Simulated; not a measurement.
```yaml
crystal:
  periodic: [false, false, false]
  atoms:
    - {symbol: C, position_ang: [-1.912835, -2.002886, 1.796521]}
    - {symbol: C, position_ang: [-1.059744, -0.955926, 1.007901]}
    - {symbol: C, position_ang: [-1.610863, -0.248436, -0.151730]}
    - {symbol: C, position_ang: [-0.802280, 0.742982, -0.838854]}
    - {symbol: C, position_ang: [-1.405156, 1.543654, -2.098966]}
    - {symbol: F, position_ang: [-1.413432, 2.915113, -1.838754]}
    - {symbol: F, position_ang: [-0.616724, 1.314773, -3.230644]}
    - {symbol: F, position_ang: [-2.715402, 1.148954, -2.396819]}
    - {symbol: O, position_ang: [0.434244, 1.083681, -0.532884]}
    - {symbol: Ti, position_ang: [1.797357, 0.443682, 0.985491]}
    - {symbol: C, position_ang: [3.104741, 0.085948, -0.690980]}
    - {symbol: F, position_ang: [2.820879, -0.615308, 2.108759]}
    - {symbol: Cl, position_ang: [2.086184, 2.577478, 1.825465]}
    - {symbol: O, position_ang: [0.179235, -0.752179, 1.460365]}
    - {symbol: H, position_ang: [-2.951063, -2.146452, 1.341678]}
    - {symbol: H, position_ang: [-2.013189, -1.656008, 2.885784]}
    - {symbol: H, position_ang: [-1.353641, -3.004288, 1.815967]}
    - {symbol: H, position_ang: [-2.667069, -0.461864, -0.498867]}
    - {symbol: H, position_ang: [4.177820, 0.042528, -0.290810]}
    - {symbol: H, position_ang: [2.807755, -0.940135, -1.119214]}
    - {symbol: H, position_ang: [2.982355, 0.895501, -1.490058]}
basis:
  gaussian: {orbitals: aug-cc-pVDZ, fitting: {mean_field: cc-pVTZ-jkfit}}
hamiltonian: {xc: {name: revPBE0}, dispersion: d3bj}
```

```sh
$ dft run in.yaml --threads 11 --pin off --events-out ev --progress --plain --max-ram 110592MiB --backend cuda --devices 0, --max-vram 75GiB
```

Question: How does the program answer? (Best estimate.)

Answer: the program gave: The input was rejected before any iteration.
```
Functional definition: revPBE0
Error: <dir> the basis set cc-pVTZ-JKFIT has no functions for Ti
```
